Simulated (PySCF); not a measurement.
PySCF input for B(H)3(NH3) (BH₆N), SMILES B.N (of its parts, which are bonded in the computed structure), neutral, multiplicity 1, PBE0/def2-TZVPD. Coordinates come from a r2SCAN-D4/def2-TZVP optimisation.

```python
import numpy as np
from pyscf import gto, scf, dft, lo
from pyscf.data import radii
from pyscf.prop.polarizability import rks as pol

mol = gto.M(
    atom='''
    B     0.00000000   -0.00000000    0.92524268
    H    -0.00000000   -1.16946111    1.23912366
    H     1.01278304    0.58473056    1.23912367
    H    -1.01278303    0.58473056    1.23912367
    N    -0.00000000    0.00000000   -0.72490071
    H    -0.82131470   -0.47418627   -1.08975982
    H     0.82131471   -0.47418627   -1.08975982
    H    -0.00000000    0.94837254   -1.08975982
    ''',
    basis='def2-TZVPD',
    charge=0,
    spin=0,
    symmetry=True,
    max_memory=1600,
    verbose=4,
)
mf = dft.RKS(mol, xc='pbe0').density_fit(auxbasis='def2-universal-jkfit')
mf.grids.level = 3
mf.conv_tol = 1e-10
mf.max_cycle = 100
mf.kernel()
mf.analyze()

# [left out here: the lines that compute and print the populations, bond orders and multipoles]
```

Program output:

```
PySCF version 2.14.0

[INPUT] verbose = 4
[INPUT] num. atoms = 8
[INPUT] num. electrons = 18
[INPUT] charge = 0
[INPUT] spin (= nelec alpha-beta = 2S) = 0
[INPUT] symmetry True subgroup None
[INPUT] Mole.unit = angstrom
[INPUT] Symbol           X                Y                Z      unit          X                Y                Z       unit  Magmom
[INPUT]  1 B      0.000000000000   0.000000000000   0.925242680000 AA    0.000000000000   0.000000000000   1.748455263959 Bohr   0.0
[INPUT]  2 H      0.000000000000  -1.169461110000   1.239123660000 AA    0.000000000000  -2.209961211230   2.341604351869 Bohr   0.0
[INPUT]  3 H      1.012783040000   0.584730560000   1.239123670000 AA    1.913882569204   1.104980615064   2.341604370766 Bohr   0.0
[INPUT]  4 H     -1.012783030000   0.584730560000   1.239123670000 AA   -1.913882550307   1.104980615064   2.341604370766 Bohr   0.0
[INPUT]  5 N      0.000000000000   0.000000000000  -0.724900710000 AA    0.000000000000   0.000000000000  -1.369863809403 Bohr   0.0
[INPUT]  6 H     -0.821314700000  -0.474186270000  -1.089759820000 AA   -1.552059845079  -0.896082182329  -2.059347601355 Bohr   0.0
[INPUT]  7 H      0.821314710000  -0.474186270000  -1.089759820000 AA    1.552059863977  -0.896082182329  -2.059347601355 Bohr   0.0
[INPUT]  8 H      0.000000000000   0.948372540000  -1.089759820000 AA    0.000000000000   1.792164364658  -2.059347601355 Bohr   0.0

nuclear repulsion = 40.6336303143536
point group symmetry = C3v, use subgroup Cs
symmetry origin: [ 2.09969569e-09  1.04984784e-09 -3.14954384e-09]
symmetry axis x: [ 8.66025406e-01 -4.99999996e-01  8.44601628e-10]
symmetry axis y: [1.17358193e-10 1.89247362e-09 1.00000000e+00]
symmetry axis z: [-4.99999996e-01 -8.66025406e-01  1.69760934e-09]
num. orbitals of irrep A' = 82
num. orbitals of irrep A" = 46
number of shells = 56
number of NR pGTOs = 170
number of NR cGTOs = 128
basis = def2-TZVPD
ecp = {}


[settings echo left out]
init E= -83.0068432268881
[...]
MO #38 (A" #13), energy= 0.361376104710026 occ= 0
MO #39 (A" #14), energy= 0.401788624556929 occ= 0
MO #40 (A' #26), energy= 0.401789654056303 occ= 0
MO #41 (A' #27), energy= 0.416495630865684 occ= 0
MO #42 (A' #28), energy= 0.424331503084759 occ= 0
MO #43 (A' #29), energy= 0.43708477604408 occ= 0
MO #44 (A" #15), energy= 0.437086750837057 occ= 0
MO #45 (A' #30), energy= 0.44997161478082 occ= 0
MO #46 (A" #16), energy= 0.449971647935447 occ= 0
MO #47 (A' #31), energy= 0.470375112281825 occ= 0
MO #48 (A' #32), energy= 0.49205183633873 occ= 0
MO #49 (A" #17), energy= 0.49205436438476 occ= 0
MO #50 (A' #33), energy= 0.565811551057185 occ= 0
MO #51 (A' #34), energy= 0.580009311081182 occ= 0
MO #52 (A' #35), energy= 0.637254310881918 occ= 0
MO #53 (A" #18), energy= 0.637255484012649 occ= 0
MO #54 (A' #36), energy= 0.672987204017002 occ= 0
MO #55 (A' #37), energy= 0.70245415885991 occ= 0
MO #56 (A" #19), energy= 0.70245725872113 occ= 0
MO #57 (A' #38), energy= 0.704356535767377 occ= 0
MO #58 (A" #20), energy= 0.792042136619376 occ= 0
MO #59 (A' #39), energy= 0.792044247270052 occ= 0
MO #60 (A' #40), energy= 0.840122214641967 occ= 0
MO #61 (A' #41), energy= 0.868022253800108 occ= 0
MO #62 (A" #21), energy= 0.868036531137337 occ= 0
MO #63 (A' #42), energy= 0.892977615650233 occ= 0
MO #64 (A' #43), energy= 0.959141689327074 occ= 0
MO #65 (A" #22), energy= 0.959143481758953 occ= 0
MO #66 (A' #44), energy= 1.15858338196139 occ= 0
MO #67 (A' #45), energy= 1.26200833171994 occ= 0
MO #68 (A" #23), energy= 1.26201459466642 occ= 0
MO #69 (A" #24), energy= 1.29405641380258 occ= 0
MO #70 (A' #46), energy= 1.29405688362203 occ= 0
MO #71 (A' #47), energy= 1.41247817783902 occ= 0
MO #72 (A" #25), energy= 1.4311231251066 occ= 0
MO #73 (A' #48), energy= 1.43112881728992 occ= 0
MO #74 (A" #26), energy= 1.50615650739789 occ= 0
MO #75 (A' #49), energy= 1.51072879593455 occ= 0
MO #76 (A" #27), energy= 1.61635659905431 occ= 0
MO #77 (A" #28), energy= 1.76536041128105 occ= 0
MO #78 (A' #50), energy= 1.76536070951639 occ= 0
MO #79 (A' #51), energy= 1.86113826771296 occ= 0
MO #80 (A" #29), energy= 1.86113872720431 occ= 0
MO #81 (A' #52), energy= 1.8958822099594 occ= 0
MO #82 (A' #53), energy= 1.94576667660276 occ= 0
MO #83 (A" #30), energy= 1.9457703478706 occ= 0
MO #84 (A' #54), energy= 1.99284326434045 occ= 0
MO #85 (A' #55), energy= 2.06496528221656 occ= 0
MO #86 (A" #31), energy= 2.06497120019103 occ= 0
MO #87 (A" #32), energy= 2.10229965543584 occ= 0
MO #88 (A' #56), energy= 2.10230064566246 occ= 0
MO #89 (A' #57), energy= 2.13453018505366 occ= 0
MO #90 (A' #58), energy= 2.17379484052926 occ= 0
MO #91 (A' #59), energy= 2.29665271361644 occ= 0
MO #92 (A' #60), energy= 2.33547990812389 occ= 0
MO #93 (A" #33), energy= 2.33548177392286 occ= 0
MO #94 (A' #61), energy= 2.38906432474927 occ= 0
MO #95 (A" #34), energy= 2.38906478551658 occ= 0
MO #96 (A" #35), energy= 2.58255089734252 occ= 0
MO #97 (A' #62), energy= 2.58255489880783 occ= 0
MO #98 (A' #63), energy= 2.62202688205334 occ= 0
MO #99 (A' #64), energy= 2.72609089265382 occ= 0
MO #100 (A" #36), energy= 2.72609257654638 occ= 0
MO #101 (A" #37), energy= 2.73551262098649 occ= 0
MO #102 (A' #65), energy= 2.73786804105383 occ= 0
MO #103 (A' #66), energy= 2.82589916752734 occ= 0
MO #104 (A" #38), energy= 2.82590153120384 occ= 0
MO #105 (A' #67), energy= 2.94010428045975 occ= 0
MO #106 (A' #68), energy= 3.08655588256967 occ= 0
MO #107 (A" #39), energy= 3.18737306486969 occ= 0
MO #108 (A' #69), energy= 3.18737613171152 occ= 0
MO #109 (A' #70), energy= 3.26995695226705 occ= 0
MO #110 (A" #40), energy= 3.2699574610044 occ= 0
MO #111 (A' #71), energy= 3.43564795736356 occ= 0
MO #112 (A' #72), energy= 3.49596495732418 occ= 0
MO #113 (A" #41), energy= 3.49596688926146 occ= 0
MO #114 (A' #73), energy= 3.56349675036563 occ= 0
MO #115 (A" #42), energy= 4.38116158944923 occ= 0
MO #116 (A' #74), energy= 4.40213054243286 occ= 0
MO #117 (A" #43), energy= 4.51386880446641 occ= 0
MO #118 (A' #75), energy= 4.51386910919422 occ= 0
MO #119 (A' #76), energy= 4.81074022720286 occ= 0
MO #120 (A" #44), energy= 4.81074319402259 occ= 0
MO #121 (A" #45), energy= 4.99753240836782 occ= 0
MO #122 (A' #77), energy= 4.99753314646219 occ= 0
MO #123 (A' #78), energy= 5.09710200093866 occ= 0
MO #124 (A' #79), energy= 5.42920112001855 occ= 0
MO #125 (A" #46), energy= 5.4292030412968 occ= 0
MO #126 (A' #80), energy= 5.81325001557099 occ= 0
MO #127 (A' #81), energy= 14.9796367396196 occ= 0
MO #128 (A' #82), energy= 32.0698457812155 occ= 0
 ** Mulliken pop on meta-lowdin orthogonal AOs  **
 ** Mulliken pop  **
pop of  0 B 1s            1.99972
pop of  0 B 2s            0.87385
pop of  0 B 3s            0.00179
pop of  0 B 4s            0.00011
pop of  0 B 5s            0.00013
pop of  0 B 6s            0.00021
pop of  0 B 2px           1.00229
pop of  0 B 2py           1.00229
pop of  0 B 2pz           0.52192
pop of  0 B 3px           0.00181
pop of  0 B 3py           0.00181
pop of  0 B 3pz           0.00332
pop of  0 B 4px           0.00039
pop of  0 B 4py           0.00039
pop of  0 B 4pz           0.00032
pop of  0 B 3dxy          0.00145
pop of  0 B 3dyz          0.00009
pop of  0 B 3dz^2         0.00263
pop of  0 B 3dxz          0.00009
pop of  0 B 3dx2-y2       0.00145
pop of  0 B 4dxy          0.00010
pop of  0 B 4dyz          0.00052
pop of  0 B 4dz^2         0.00010
pop of  0 B 4dxz          0.00052
pop of  0 B 4dx2-y2       0.00010
pop of  0 B 5dxy          0.00003
pop of  0 B 5dyz          0.00021
pop of  0 B 5dz^2         0.00022
pop of  0 B 5dxz          0.00021
pop of  0 B 5dx2-y2       0.00003
pop of  0 B 4f-3          0.00048
pop of  0 B 4f-2          0.00002
pop of  0 B 4f-1          0.00005
pop of  0 B 4f+0          0.00034
pop of  0 B 4f+1          0.00005
pop of  0 B 4f+2          0.00002
pop of  0 B 4f+3          0.00000
pop of  1 H 1s            1.02034
pop of  1 H 2s            0.00140
pop of  1 H 3s            0.00045
pop of  1 H 2px           0.00011
pop of  1 H 2py           0.00035
pop of  1 H 2pz           0.00050
pop of  1 H 3px           0.00041
pop of  1 H 3py           0.00036
pop of  1 H 3pz           0.00048
pop of  2 H 1s            1.02034
pop of  2 H 2s            0.00140
pop of  2 H 3s            0.00045
pop of  2 H 2px           0.00029
pop of  2 H 2py           0.00017
pop of  2 H 2pz           0.00050
pop of  2 H 3px           0.00037
pop of  2 H 3py           0.00039
pop of  2 H 3pz           0.00048
pop of  3 H 1s            1.02034
pop of  3 H 2s            0.00140
pop of  3 H 3s            0.00045
pop of  3 H 2px           0.00029
pop of  3 H 2py           0.00017
pop of  3 H 2pz           0.00050
pop of  3 H 3px           0.00037
pop of  3 H 3py           0.00039
pop of  3 H 3pz           0.00048
pop of  4 N 1s            1.99993
pop of  4 N 2s            1.28184
pop of  4 N 3s            0.00111
pop of  4 N 4s            0.00169
pop of  4 N 5s            0.00008
pop of  4 N 6s            0.00012
pop of  4 N 2px           1.27459
pop of  4 N 2py           1.27459
pop of  4 N 2pz           1.45734
pop of  4 N 3px           0.00130
pop of  4 N 3py           0.00130
pop of  4 N 3pz           0.00085
pop of  4 N 4px           0.00064
pop of  4 N 4py           0.00064
pop of  4 N 4pz           0.00044
pop of  4 N 3dxy          0.00076
pop of  4 N 3dyz          0.00194
pop of  4 N 3dz^2         0.00038
pop of  4 N 3dxz          0.00194
pop of  4 N 3dx2-y2       0.00076
pop of  4 N 4dxy          0.00021
pop of  4 N 4dyz          0.00003
pop of  4 N 4dz^2         0.00032
pop of  4 N 4dxz          0.00003
pop of  4 N 4dx2-y2       0.00021
pop of  4 N 5dxy          0.00052
pop of  4 N 5dyz          0.00017
pop of  4 N 5dz^2         0.00036
pop of  4 N 5dxz          0.00017
pop of  4 N 5dx2-y2       0.00052
pop of  4 N 4f-3          0.00092
pop of  4 N 4f-2          0.00006
pop of  4 N 4f-1          0.00001
pop of  4 N 4f+0          0.00075
pop of  4 N 4f+1          0.00001
pop of  4 N 4f+2          0.00006
pop of  4 N 4f+3          0.00000
pop of  5 H 1s            0.72223
pop of  5 H 2s            0.00422
pop of  5 H 3s            0.00407
pop of  5 H 2px           0.00105
pop of  5 H 2py           0.00037
pop of  5 H 2pz           0.00060
pop of  5 H 3px           0.00038
pop of  5 H 3py           0.00057
pop of  5 H 3pz           0.00024
pop of  6 H 1s            0.72223
pop of  6 H 2s            0.00422
pop of  6 H 3s            0.00407
pop of  6 H 2px           0.00105
pop of  6 H 2py           0.00037
pop of  6 H 2pz           0.00060
pop of  6 H 3px           0.00038
pop of  6 H 3py           0.00057
pop of  6 H 3pz           0.00024
pop of  7 H 1s            0.72223
pop of  7 H 2s            0.00422
pop of  7 H 3s            0.00407
pop of  7 H 2px           0.00002
pop of  7 H 2py           0.00140
pop of  7 H 2pz           0.00060
pop of  7 H 3px           0.00066
pop of  7 H 3py           0.00028
pop of  7 H 3pz           0.00024
 [note: PySCF takes these on meta-Lowdin orbitals]
 ** Mulliken atomic charges  **
charge of    0B =     -0.41907
charge of    1H =     -0.02439
charge of    2H =     -0.02439
charge of    3H =     -0.02439
charge of    4N =     -0.30660
charge of    5H =      0.26628
charge of    6H =      0.26628
charge of    7H =      0.26628
Dipole moment(X, Y, Z, Debye):  0.00002, -0.00001, -5.30542
Mulliken charges [-0.3831 -0.0236 -0.0236 -0.0236 -0.3881  0.2807  0.2807  0.2807] spin [0. 0. 0. 0. 0. 0. 0. 0.]
lowdin charges [-0.3814 -0.006  -0.006  -0.006   0.0602  0.1131  0.1131  0.1131] spin [0. 0. 0. 0. 0. 0. 0. 0.]
meta_lowdin charges [-0.4191 -0.0244 -0.0244 -0.0244 -0.3066  0.2663  0.2663  0.2663] spin [0. 0. 0. 0. 0. 0. 0. 0.]
IAO charges [-0.3906 -0.0243 -0.0243 -0.0243 -0.4399  0.3012  0.3012  0.3012] spin [0. 0. 0. 0. 0. 0. 0. 0.]
bond order B1-H2: Mayer 0.977, Wiberg (Lowdin) 0.858
bond order B1-H3: Mayer 0.977, Wiberg (Lowdin) 0.858
bond order H2-H3: Mayer -0.000, Wiberg (Lowdin) 0.132
bond order B1-H4: Mayer 0.977, Wiberg (Lowdin) 0.858
bond order H2-H4: Mayer -0.000, Wiberg (Lowdin) 0.132
bond order H3-H4: Mayer -0.000, Wiberg (Lowdin) 0.132
bond order B1-N5: Mayer 0.789, Wiberg (Lowdin) 1.227
bond order H2-N5: Mayer 0.014, Wiberg (Lowdin) 0.165
bond order H3-N5: Mayer 0.014, Wiberg (Lowdin) 0.165
bond order H4-N5: Mayer 0.014, Wiberg (Lowdin) 0.165
bond order B1-H6: Mayer 0.013, Wiberg (Lowdin) 0.132
bond order N5-H6: Mayer 0.920, Wiberg (Lowdin) 0.950
bond order B1-H7: Mayer 0.013, Wiberg (Lowdin) 0.132
bond order N5-H7: Mayer 0.920, Wiberg (Lowdin) 0.950
bond order B1-H8: Mayer 0.013, Wiberg (Lowdin) 0.132
bond order N5-H8: Mayer 0.920, Wiberg (Lowdin) 0.950
dipole / D [ 0.     -0.     -5.3054] traceless quadrupole (Buckingham) / D A [[ 1.616e-01 -0.000e+00  1.000e-04]
 [-0.000e+00  1.616e-01 -0.000e+00]
 [ 1.000e-04 -0.000e+00 -3.232e-01]]
ESP charges [ 0.2902 -0.2096 -0.2109 -0.2109 -0.5916  0.3105  0.3105  0.3118]
Isotropic polarizability 32.0128549509
Polarizability anisotropy 2.10848294655
```

The calculation finished and met its thresholds.

Cost: about 12 core-seconds (a rough figure).
